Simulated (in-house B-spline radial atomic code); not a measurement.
Ionisation energies with and without relativity, with size and susceptibility from the Dirac run. Dirac energy differences include first-order Breit, QED and recoil terms. NIST's values go from ground level to ground level; the uncertainty of those that are theory runs from under 0.1 % in few-electron ions to several per cent in heavy many-electron ones. Computed with a radial B-spline atomic code at the basis-set limit: non-relativistic Hartree-Fock and Dirac-Hartree-Fock, averages of the configuration (point nuclei without relativity, finite nuclei with it).

For ions that NIST doesn't list, the configuration is carried over from the isoelectronic series.

```tsv
ion	configuration	configuration after	ionisation non-relativistic (eV)	ionisation Dirac Breit and QED (eV)	tabulated value (eV)	radius at density 0.001 (bohr)	diamagnetic susceptibility (10⁻⁶ cm³/mol)
Bk3+	[Rn] 5f8	[Rn] 5f7	44.94	36.25	36	3.403	-39.245
Cf3+	[Rn] 5f9	[Rn] 5f8	46.51	37.42	37.7	3.367	-38.792
Es3+	[Rn] 5f10	[Rn] 5f9	48.06	38.55	38.8	3.332	-38.337
Fm3+	[Rn] 5f11	[Rn] 5f10	49.58	39.64	39.3	3.299	-37.882
Md3+	[Rn] 5f12	[Rn] 5f11	?	?	?	?	?
No3+	[Rn] 5f13	[Rn] 5f12	52.57	41.73	41.5	3.237	-36.98
Lr3+	[Rn] 5f14	[Rn] 5f13	?	?	?	?	?
Rf3+	[Rn] 5f14 7s1	[Rn] 5f14	26.01	30.54	31.87	3.867	-40.759
Db3+	[Rn] 5f14 6d2	[Rn] 5f14 6d1	33.40	31.46	33	3.605	-39.769
Sg3+	[Rn] 5f14 6d3	[Rn] 5f14 6d2	35.24	33.22	35.5	3.649	-40.794
Bh3+	[Rn] 5f14 6d4	[Rn] 5f14 6d3	?	?	?	?	?
Hs3+	[Rn] 5f14 6d4 7s1	[Rn] 5f14 6d4	-	36.05	37.7	3.798	-43.816
Mt3+	[Rn] 5f14 6d5 7s1	[Rn] 5f14 6d5	29.59	37.42	-	3.75	-44.097
Ds3+	[Rn] 5f14 6d5 7s2	[Rn] 5f14 6d5 7s1	-	39.29	-	3.793	-45.719
```

**Question.** Fill in the row of Md3+.

**Answer.** ionisation non-relativistic (eV): 51.09; ionisation Dirac Breit and QED (eV): 40.70; tabulated value (eV): 40; radius at density 0.001 (bohr): 3.268; diamagnetic susceptibility (10⁻⁶ cm³/mol): -37.429.

**Question.** Fill in the row of Lr3+.

**Answer.** ionisation non-relativistic (eV): 54.05; ionisation Dirac Breit and QED (eV): 42.72; tabulated value (eV): 43.6; radius at density 0.001 (bohr): 3.208; diamagnetic susceptibility (10⁻⁶ cm³/mol): -36.537.

**Question.** Fill in the row of Bh3+.

**Answer.** ionisation non-relativistic (eV): 37.08; ionisation Dirac Breit and QED (eV): 34.98; tabulated value (eV): 37.3; radius at density 0.001 (bohr): 3.653; diamagnetic susceptibility (10⁻⁶ cm³/mol): -41.555.

Cost: 54 timed runs behind this took 0.1 to 3.3 s of wall time each (median 1.6 s), on one thread (processor not recorded).
